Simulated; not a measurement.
Values are calculated unless marked as measured or tabulated.
Pb5+, 77 electrons, occupied as [Xe] 4f14 5d9.

Code: a radial shooting solver on a logarithmic mesh with Libxc functionals. Model: scalar-relativistic Kohn-Sham, PW91, spin-unpolarised, spherical densities, point nucleus.

Energy parts (hartree):
total: -20877.7309
kinetic: 23606.7722
electron-nucleus: -51964.6052
Hartree: 7866.5075
exchange-correlation: -386.4054

Orbitals (lengths in bohr, moments of r in powers of bohr; <r^-3> diverges for s and p1/2):
orbital,occ.,eigenvalue (hartree),<r>,<r^-3>
1s,2,-3241.523,0.01604,-
2s,2,-581.6063,0.06758,-
2p,6,-499.1150,0.06143,29580
3s,2,-141.2998,0.1745,-
3p,6,-117.6532,0.1765,6862
3d,10,-93.55842,0.1599,832.8
4s,2,-33.69966,0.3842,-
4p,6,-25.95115,0.4099,1688
4d,10,-16.98999,0.4309,181.1
4f,14,-7.09574,0.4533,36.76
5s,2,-7.48229,0.8501,-
5p,6,-5.31985,0.9675,319.4
5d,9,-2.87267,1.225,23.70
6s,0,-2.24360,1.938,-
6p,0,-1.73163,2.283,55.26

The highest occupied level is 5d at -78.169 eV. For comparison, the ionisation energy in NIST's Atomic Spectra Database is 83 eV (theoretical). In exact Kohn-Sham theory the highest level is minus the ionisation energy, but local and semilocal functionals leave it too shallow, through self-interaction and a potential that decays too fast; potentials with the right tail come closer. The density falls to 0.001 e/bohr^3 at r = 2.87 bohr.

Beside tabulated values, note that spin-unpolarised runs miss the spin-polarisation part of the exchange energy of open shells, and scalar-relativistic runs lack spin-orbit coupling.

Cost: the calculation behind this took 0.25 s on one thread (processor not recorded).
